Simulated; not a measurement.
The same path of GaH3O + H2 (7 atoms, charge 0, multiplicity 1) was run 3 times with different band settings. Lost on the way: H5–H6. Made: Ga1–H6, O2–H5.

The calculation used UKS PBE0-D4/def2-SVP.

Relaxed end points:

```xyz
7
Properties=species:S:1:pos:R:3
Ga -0.599 -0.552 0.231
O -1.098 1.029 -0.446
H -0.654 -1.715 -0.805
H -0.232 -0.623 1.754
H 1.668 0.348 -0.629
H 2.017 -0.241 -0.291
H -1.102 1.754 0.187
```

```xyz
7
Properties=species:S:1:pos:R:3
Ga 0.100 -0.915 0.284
O -0.376 1.040 -0.550
H -0.667 -1.838 -0.731
H -0.543 -0.601 1.695
H 0.392 1.410 -1.003
H 1.669 -0.750 0.136
H -0.576 1.653 0.169
```

Common settings: optimiser quadratic models (default); start path through a guess of the saddle point; force threshold 0.03 eV/Å; iteration limit 60; end points relaxed.

| run | movable images | climbing image | spring |
| --- | --- | --- | --- |
| 1 | 7 | yes | 5.0 eV/Å² |
| 2 | 3 | no | 5.0 eV/Å² |
| 3 | 7 | yes | 20.0 eV/Å² |

Task: What does each run give, and how far can it be trusted?

Result: Run 1: converged after 12 iterations, highest image 0.760 eV above the first end. A vibrational analysis at the climbing image gives one clearly imaginary mode, 1177i cm⁻¹: a first-order saddle point.
Run 2: converged after 10 iterations, highest image 0.759 eV above the first end. No image climbed, so the highest image needn't sit at the top of the path. So few images can step over the top or miss a turn of the path.
Run 3: converged after 12 iterations, highest image 0.760 eV above the first end. Another band between the same ends (7 images) ends at a top of the same energy, where a vibrational analysis finds 1 clearly imaginary mode.
The orbitals stay closed-shell, which can raise the energy where a bond breaks towards radicals; this wasn't checked here.

Wall-clock times: PBE0-D4/def2-SVP relaxation (2 runs, 7 atoms), 16 to 21 s each; PBE0-D4/def2-SVP vibrational analysis, 46 s; PBE0-D4/def2-SVP path search (3 runs, 7 atoms), 55 s to 2.4 min each. They ran on 2 threads of Arm Neoverse V1. Launch command: `dft run input.yaml --threads 2 --pin off --max-ram 3072MiB --backend cpu --events-out ev --progress --plain --runs-dir out`. This isn't a like-for-like benchmark. The hosts were shared, so the times are rough. The program was a development build.
